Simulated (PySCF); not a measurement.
Isomers of CH12OSi5, one GFN2-xTB conformer each. Single-point energies are computed at PBE0/pcSseg-1 (PySCF, gas phase, no added dispersion term), electronic only.

```
                               SMILES  GFN2-xTB relative energy (kJ/mol)
C[Si@@H]1[SiH2][SiH2][Si@H](O)[SiH2]1                              227.7
C[Si@H]1[SiH2][Si@@H](O[SiH3])[SiH2]1                               56.0
 C[Si@H]1[SiH2][Si@H](O[SiH3])[SiH2]1                               58.1
   O[Si@H]1[SiH2]C[SiH2][SiH2][SiH2]1                              183.8
   C[Si@H]1[SiH2]O[SiH2][SiH2][SiH2]1                                0.0
   [SiH3][Si]1([SiH3])CO[SiH2][SiH2]1                              183.9
```

Conformers: `[CH3:1][Si@@H:2]1[SiH2:3][SiH2:4][Si@H:5]([OH:6])[SiH2:7]1` with Si4–Si5–O6–H 66°, C1–Si2–Si3–Si4 -105°, Si2–Si3–Si4–Si5 3°, Si3–Si4–Si5–O6 89°, Si4–Si5–Si7–Si2 25°; `[CH3:1][Si@H:2]1[SiH2:3][Si@@H:4]([O:5][SiH3:6])[SiH2:7]1` with Si3–Si4–O5–Si6 49°, C1–Si2–Si3–Si4 101°, Si2–Si3–Si4–O5 -99°, Si3–Si4–Si7–Si2 -11°, C1–Si2–Si7–Si4 -101°; `[CH3:1][Si@H:2]1[SiH2:3][Si@H:4]([O:5][SiH3:6])[SiH2:7]1` with Si3–Si4–O5–Si6 -49°; `[OH:1][Si@H:2]1[SiH2:3][CH2:4][SiH2:5][SiH2:6][SiH2:7]1` with H–O1–Si2–Si3 61°, O1–Si2–Si3–C4 62°, Si2–Si3–C4–Si5 66°, Si3–C4–Si5–Si6 -67°, C4–Si5–Si6–Si7 48°; `[CH3:1][Si@H:2]1[SiH2:3][O:4][SiH2:5][SiH2:6][SiH2:7]1` with C1–Si2–Si3–O4 150°, Si2–Si3–O4–Si5 -52°, Si3–O4–Si5–Si6 42°, O4–Si5–Si6–Si7 -7°; `[SiH3:1][Si:2]1([SiH3:3])[CH2:4][O:5][SiH2:6][SiH2:7]1` with Si1–Si2–C4–O5 88°, Si2–C4–O5–Si6 44°, C4–O5–Si6–Si7 -30°, O5–Si6–Si7–Si2 4°.

**Question.** What does PBE0/pcSseg-1 give for the same structures?

**Answer.** 
```json
{"SMILES": "C[Si@H]1[SiH2]O[SiH2][SiH2][SiH2]1", "PBE0/pcSseg-1 E (Eh)": "-1567.28333", "PBE0/pcSseg-1 (kJ/mol)": "0.0", "GFN2-xTB (kJ/mol)": "0.0", "point group": "C1"}
{"SMILES": "C[Si@H]1[SiH2][Si@@H](O[SiH3])[SiH2]1", "PBE0/pcSseg-1 E (Eh)": "-1567.26473", "PBE0/pcSseg-1 (kJ/mol)": "48.8", "GFN2-xTB (kJ/mol)": "56.0", "point group": "Cs"}
{"SMILES": "C[Si@H]1[SiH2][Si@H](O[SiH3])[SiH2]1", "PBE0/pcSseg-1 E (Eh)": "-1567.26426", "PBE0/pcSseg-1 (kJ/mol)": "50.1", "GFN2-xTB (kJ/mol)": "58.1", "point group": "Cs"}
{"SMILES": "C[Si@@H]1[SiH2][SiH2][Si@H](O)[SiH2]1", "PBE0/pcSseg-1 E (Eh)": "-1567.25943", "PBE0/pcSseg-1 (kJ/mol)": "62.8", "GFN2-xTB (kJ/mol)": "227.7", "point group": "C1"}
{"SMILES": "O[Si@H]1[SiH2]C[SiH2][SiH2][SiH2]1", "PBE0/pcSseg-1 E (Eh)": "-1567.25531", "PBE0/pcSseg-1 (kJ/mol)": "73.6", "GFN2-xTB (kJ/mol)": "183.8", "point group": "C1"}
{"SMILES": "[SiH3][Si]1([SiH3])CO[SiH2][SiH2]1", "PBE0/pcSseg-1 E (Eh)": "-1567.21437", "PBE0/pcSseg-1 (kJ/mol)": "181.0", "GFN2-xTB (kJ/mol)": "183.9", "point group": "C1"}
```

Both levels put the same isomer lowest; measured from each level's own lowest isomer, the values differ by up to 164.9 kJ/mol (C[Si@@H]1[SiH2][SiH2][Si@H](O)[SiH2]1: 227.7 against 62.8). Neighbours about 10 kJ/mol apart or less (C[Si@H]1[SiH2][Si@@H](O[SiH3])[SiH2]1 and C[Si@H]1[SiH2][Si@H](O[SiH3])[SiH2]1) can change places with a better method, another conformer or zero-point energy. C[Si@H]1[SiH2][Si@@H](O[SiH3])[SiH2]1 and C[Si@H]1[SiH2][Si@H](O[SiH3])[SiH2]1 are stereoisomers, 1.3 kJ/mol apart in the conformers taken.

**Question.** Which frontier levels, dipoles and rotational constants go with these structures?

**Answer.** 
| SMILES | HOMO (eV, PBE0/pcSseg-1) | LUMO (eV) | dipole (D) | A, B, C (MHz) |
| --- | --- | --- | --- | --- |
| C[Si@H]1[SiH2]O[SiH2][SiH2][SiH2]1 | -7.45 | -0.99 | 1.03 | 1255, 831.5, 528.0 |
| C[Si@H]1[SiH2][Si@@H](O[SiH3])[SiH2]1 | -7.13 | -1.73 | 0.80 | 1208, 726.7, 687.9 |
| C[Si@H]1[SiH2][Si@H](O[SiH3])[SiH2]1 | -7.13 | -1.81 | 0.88 | 1678, 585.7, 536.2 |
| C[Si@@H]1[SiH2][SiH2][Si@H](O)[SiH2]1 | -7.41 | -1.43 | 1.17 | 1114, 883.6, 622.0 |
| O[Si@H]1[SiH2]C[SiH2][SiH2][SiH2]1 | -7.60 | -1.07 | 1.69 | 1101, 921.4, 583.6 |
| [SiH3][Si]1([SiH3])CO[SiH2][SiH2]1 | -7.42 | -1.15 | 0.76 | 1219, 688.2, 600.2 |

**Question.** As an exercise, what shares would exp(−E/RT) give at 1000 K from these electronic energies alone (no entropy, no degeneracies)?

**Answer.** RT = 8.314 kJ/mol: C[Si@H]1[SiH2]O[SiH2][SiH2][SiH2]1 99.4 %, C[Si@H]1[SiH2][Si@@H](O[SiH3])[SiH2]1 0.3 %, C[Si@H]1[SiH2][Si@H](O[SiH3])[SiH2]1 0.2 %, C[Si@@H]1[SiH2][SiH2][Si@H](O)[SiH2]1 0.1 %, O[Si@H]1[SiH2]C[SiH2][SiH2][SiH2]1 under 0.1 %, [SiH3][Si]1([SiH3])CO[SiH2][SiH2]1 under 0.1 %.

Time and hardware: 6 timed runs behind this (PBE0/pcSseg-1 NMR shielding; inputs of 19 atoms) needed 38 s to 2.1 min of wall time each (median 46 s), on one thread of various AMD EPYC and Arm Neoverse processors. The hosts were shared, so the times are rough.
